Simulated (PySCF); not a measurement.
An unknown gives this computed stick spectrum. Level of theory: PySCF, TDDFT PBE0/def2-SVPD, vertical, gas phase, core orbitals frozen in the response. Geometries: GFN2-xTB, one conformer each.

| state | E (eV) | f | main configurations (H = HOMO, L = LUMO) |
| --- | --- | --- | --- |
| S1 | 4.92 | 0.045 | H→L (96%) |
| S2 | 5.20 | 0.0016 | H→L+1 (86%), H→L+2 (12%) |
| S3 | 5.95 | 0.0022 | H→L+2 (82%), H→L+1 (12%) |
| S4 | 6.17 | 0.017 | H→L+3 (90%) |
| S5 | 6.47 | 0.015 | H→L+5 (58%), H→L+4 (35%) |
| S6 | 6.58 | 0.106 | H→L+4 (53%), H→L+5 (33%) |

Triplets computed (Tamm–Dancoff): 3.60, 4.91 eV.

Task: Which structure fits? All have the formula C6H8O.
A. `O[C@@]12[C@H]3C[C@@H]1[C@@H]2C3`
B. `C=C1C=C1OCC`
C. `O=C1C=C(CC1)C`

Result: B. Its S1 lies at 4.92 eV; the nearest of the others has S1 at 3.91 eV. S1 is HOMO→LUMO (96%). Löwdin shares by element: HOMO carbon 85% or more (atoms not listed hold the other 15%); LUMO carbon 64% or more, oxygen 10%, hydrogen 9% or more (atoms not listed hold the other 17%). At the same level the other candidates give, for their lowest levels:
- `CC1=CC(=O)CC1`: 3.91 eV (f 0.000); 6.05 eV (f 0.400); 6.54 eV (f 0.022); 6.60 eV (f 0.000); 7.06 eV (f 0.000); T1 3.44 eV; HOMO -7.00, LUMO -1.20 eV
- `O[C@@]12[C@H]3C[C@@H]1[C@@H]2C3`: 6.05 eV (f 0.003); 6.66 eV (f 0.008); 6.77 eV (f 0.004); 7.24 eV (f 0.004); 7.28 eV (f 0.006); T1 5.91 eV; HOMO -6.80, LUMO 0.51 eV

Conformer computed: `[CH2:1]=[C:2]1[CH:3]=[C:4]1[O:5][CH2:6][CH3:7]`: C3–C4–O5–C6 177°, C4–O5–C6–C7 159°.

Timing: 3 timed runs behind this (TDDFT PBE0/def2-SVPD; inputs of 15 atoms) took 21 to 52 s of wall time each, on one thread of various Arm Neoverse and Intel Xeon processors. The hosts were shared, so the times are rough.
